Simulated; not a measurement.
The geometry has C3v symmetry (within 0.05 Å) and had no frequency check at the DFT level, so a distortion to lower symmetry isn't ruled out.

B22P22H42 nanodot (charge 0, multiplicity 1)

All values below come from PBE-D3(BJ)/def2-SVP.

The HOMO is -5.11 eV, the dipole moment comes out as 4.649 e·Å and the LUMO is -2.27 eV. The HOMO–LUMO gap is 2.84 eV. The vertical ionisation energy (Delta-SCF) is 6.61 eV and the total energy comes out as -8075.9218 Ha.

Bonds (Å): B1–P2 1.977, B1–P3 1.980, B1–P4 1.980, B1–P6 1.980, P2–B5 1.991, P2–B7 1.991, P2–B8 1.991, P3–B9 1.974, P3–B13 1.974, P3–B22 1.977, P4–B10 1.974, P4–B14 1.974, P4–B23 1.977, B5–P11 1.964, B5–P12 1.964, B5–P29 1.956, P6–B17 1.974, P6–B18 1.974, P6–B24 1.977, B7–P15 1.964, B7–P19 1.964, B7–P30 1.956, B8–P16 1.964, B8–P20 1.964, B8–P31 1.956, B9–P11 1.951, B9–P21 1.957, B9–H45 1.222, B10–P12 1.951, B10–P21 1.957, B10–H46 1.222, P11–B25 1.965, P11–H47 1.437, P12–B26 1.965, P12–H48 1.437, B13–P15 1.951, B13–P27 1.957, B13–H49 1.222, B14–P16 1.951, B14–P28 1.957, B14–H50 1.222, P15–B25 1.965, P15–H51 1.437, P16–B26 1.965, P16–H52 1.437, B17–P19 1.951, B17–P27 1.957, B17–H53 1.222, B18–P20 1.951, B18–P28 1.957, B18–H54 1.222, P19–B32 1.965, P19–H55 1.437, P20–B32 1.965, P20–H56 1.437, P21–B39 1.957, P21–H57 1.435, B22–P33 1.958, B22–P34 1.958, B22–H58 1.223, B23–P33 1.958, B23–P35 1.958, B23–H59 1.223, B24–P34 1.958, B24–P35 1.958, B24–H60 1.223, B25–P42 1.939, B25–H61 1.219, B26–P43 1.939, B26–H62 1.219, P27–B40 1.957, P27–H63 1.435, P28–B41 1.957, P28–H64 1.435, P29–B36 1.964, P29–B37 1.964, P29–H65 1.435, P30–B36 1.964, P30–B38 1.964, P30–H66 1.435, P31–B37 1.964, P31–B38 1.964, P31–H67 1.435, B32–P44 1.939, B32–H68 1.219, P33–B39 1.960, P33–H69 1.432, P34–B40 1.960, P34–H70 1.432, P35–B41 1.960, P35–H71 1.432, B36–P42 1.948, B36–H72 1.219, B37–P43 1.948, B37–H73 1.219, B38–P44 1.948, B38–H74 1.219, B39–H75 1.225, B39–H76 1.225, B40–H77 1.225, B40–H78 1.225, B41–H79 1.225, B41–H80 1.225, P42–H81 1.430, P42–H82 1.430, P43–H83 1.430, P43–H84 1.430, P44–H85 1.431, P44–H86 1.430. Angles (°): P2–B1–P3 109.0, P2–B1–P4 109.0, P2–B1–P6 109.0, P3–B1–P4 109.9, P3–B1–P6 109.9, P4–B1–P6 109.9, B1–P2–B5 110.1, B1–P2–B7 110.1, B1–P2–B8 110.1, B5–P2–B7 108.9, B5–P2–B8 108.9, B7–P2–B8 108.9, B1–P3–B9 109.7, B1–P3–B13 109.7, B1–P3–B22 108.9, B9–P3–B13 110.3, B9–P3–B22 109.1, B13–P3–B22 109.1, B1–P4–B10 109.7, B1–P4–B14 109.7, B1–P4–B23 108.9, B10–P4–B14 110.3, B10–P4–B23 109.1, B14–P4–B23 109.1, P2–B5–P11 106.9, P2–B5–P12 106.9, P2–B5–P29 108.1, P11–B5–P12 110.4, P11–B5–P29 112.2, P12–B5–P29 112.2, B1–P6–B17 109.7, B1–P6–B18 109.7, B1–P6–B24 109.0, B17–P6–B18 110.3, B17–P6–B24 109.1, B18–P6–B24 109.1, P2–B7–P15 106.9, P2–B7–P19 106.9, P2–B7–P30 108.0, P15–B7–P19 110.4, P15–B7–P30 112.2, P19–B7–P30 112.2, P2–B8–P16 106.9, P2–B8–P20 106.9, P2–B8–P31 108.0, P16–B8–P20 110.4, P16–B8–P31 112.2, P20–B8–P31 112.2, P3–B9–P11 107.1, P3–B9–P21 108.1, P3–B9–H45 109.7, P11–B9–P21 111.4, P11–B9–H45 108.2, P21–B9–H45 112.1, P4–B10–P12 107.1, P4–B10–P21 108.1, P4–B10–H46 109.7, P12–B10–P21 111.4, P12–B10–H46 108.2, P21–B10–H46 112.1, B5–P11–B9 112.1, B5–P11–B25 110.8, B5–P11–H47 105.3, B9–P11–B25 111.4, B9–P11–H47 110.5, B25–P11–H47 106.3, B5–P12–B10 112.1, B5–P12–B26 110.9, B5–P12–H48 105.3, B10–P12–B26 111.4, B10–P12–H48 110.5, B26–P12–H48 106.3, P3–B13–P15 107.1, P3–B13–P27 108.1, P3–B13–H49 109.7, P15–B13–P27 111.4, P15–B13–H49 108.3, P27–B13–H49 112.1, P4–B14–P16 107.1, P4–B14–P28 108.1, P4–B14–H50 109.7, P16–B14–P28 111.4, P16–B14–H50 108.2, P28–B14–H50 112.1, B7–P15–B13 112.1, B7–P15–B25 110.8, B7–P15–H51 105.3, B13–P15–B25 111.4, B13–P15–H51 110.5, B25–P15–H51 106.3, B8–P16–B14 112.1, B8–P16–B26 110.8, B8–P16–H52 105.3, B14–P16–B26 111.4, B14–P16–H52 110.5, B26–P16–H52 106.3, P6–B17–P19 107.2, P6–B17–P27 108.1, P6–B17–H53 109.7, P19–B17–P27 111.4, P19–B17–H53 108.2, P27–B17–H53 112.1, P6–B18–P20 107.2, P6–B18–P28 108.1, P6–B18–H54 109.7, P20–B18–P28 111.4, P20–B18–H54 108.2, P28–B18–H54 112.1, B7–P19–B17 112.1, B7–P19–B32 110.8, B7–P19–H55 105.3, B17–P19–B32 111.4, B17–P19–H55 110.5, B32–P19–H55 106.3, B8–P20–B18 112.1, B8–P20–B32 110.8, B8–P20–H56 105.3, B18–P20–B32 111.4, B18–P20–H56 110.5, B32–P20–H56 106.3, B9–P21–B10 110.9, B9–P21–B39 111.7, B9–P21–H57 106.5, B10–P21–B39 111.6, B10–P21–H57 106.5, B39–P21–H57 109.3, P3–B22–P33 106.9, P3–B22–P34 106.9, P3–B22–H58 107.3, P33–B22–P34 112.5, P33–B22–H58 111.4, P34–B22–H58 111.4, P4–B23–P33 106.9, P4–B23–P35 106.9, P4–B23–H59 107.3, P33–B23–P35 112.6, P33–B23–H59 111.4, P35–B23–H59 111.4, P6–B24–P34 106.9, P6–B24–P35 106.9, P6–B24–H60 107.3, P34–B24–P35 112.6, P34–B24–H60 111.4, P35–B24–H60 111.4, P11–B25–P15 105.4, P11–B25–P42 109.2, P11–B25–H61 110.8, P15–B25–P42 109.2, P15–B25–H61 110.8, P42–B25–H61 111.2, P12–B26–P16 105.5, P12–B26–P43 109.2, P12–B26–H62 110.8, P16–B26–P43 109.2, P16–B26–H62 110.8, P43–B26–H62 111.3, B13–P27–B17 110.9, B13–P27–B40 111.7, B13–P27–H63 106.5, B17–P27–B40 111.6, B17–P27–H63 106.5, B40–P27–H63 109.4, B14–P28–B18 110.9, B14–P28–B41 111.6, B14–P28–H64 106.5, B18–P28–B41 111.6, B18–P28–H64 106.5, B41–P28–H64 109.4, B5–P29–B36 112.3, B5–P29–B37 112.3, B5–P29–H65 108.5, B36–P29–B37 109.9, B36–P29–H65 106.8, B37–P29–H65 106.8, B7–P30–B36 112.3, B7–P30–B38 112.3, B7–P30–H66 108.5, B36–P30–B38 109.9, B36–P30–H66 106.8, B38–P30–H66 106.8, B8–P31–B37 112.3, B8–P31–B38 112.3, B8–P31–H67 108.5, B37–P31–B38 109.9, B37–P31–H67 106.8, B38–P31–H67 106.8, P19–B32–P20 105.5, P19–B32–P44 109.2, P19–B32–H68 110.8, P20–B32–P44 109.2, P20–B32–H68 110.8, P44–B32–H68 111.2, B22–P33–B23 111.4, B22–P33–B39 112.5, B22–P33–H69 106.3, B23–P33–B39 112.5, B23–P33–H69 106.3, B39–P33–H69 107.3, B22–P34–B24 111.4, B22–P34–B40 112.5, B22–P34–H70 106.3, B24–P34–B40 112.5, B24–P34–H70 106.3, B40–P34–H70 107.3, B23–P35–B24 111.4, B23–P35–B41 112.5, B23–P35–H71 106.3, B24–P35–B41 112.5, B24–P35–H71 106.3, B41–P35–H71 107.3, P29–B36–P30 105.1, P29–B36–P42 108.0, P29–B36–H72 111.3, P30–B36–P42 107.9, P30–B36–H72 111.3, P42–B36–H72 112.8, P29–B37–P31 105.1, P29–B37–P43 108.0, P29–B37–H73 111.3, P31–B37–P43 107.9, P31–B37–H73 111.3, P43–B37–H73 112.8, P30–B38–P31 105.1, P30–B38–P44 107.9, P30–B38–H74 111.3, P31–B38–P44 107.9, P31–B38–H74 111.3, P44–B38–H74 112.8, P21–B39–P33 103.8, P21–B39–H75 108.2, P21–B39–H76 108.2, P33–B39–H75 110.0, P33–B39–H76 110.0, H75–B39–H76 116.0, P27–B40–P34 103.8, P27–B40–H77 108.1, P27–B40–H78 108.2, P34–B40–H77 109.9, P34–B40–H78 110.0, H77–B40–H78 116.0, P28–B41–P35 103.8, P28–B41–H79 108.2, P28–B41–H80 108.2, P35–B41–H79 109.9, P35–B41–H80 109.9, H79–B41–H80 116.0, B25–P42–B36 115.2, B25–P42–H81 111.4, B25–P42–H82 111.4, B36–P42–H81 108.9, B36–P42–H82 108.9, H81–P42–H82 99.9, B26–P43–B37 115.2, B26–P43–H83 111.4, B26–P43–H84 111.4, B37–P43–H83 108.9, B37–P43–H84 108.9, H83–P43–H84 99.9, B32–P44–B38 115.3, B32–P44–H85 111.4, B32–P44–H86 111.4, B38–P44–H85 108.9, B38–P44–H86 108.9, H85–P44–H86 99.9.
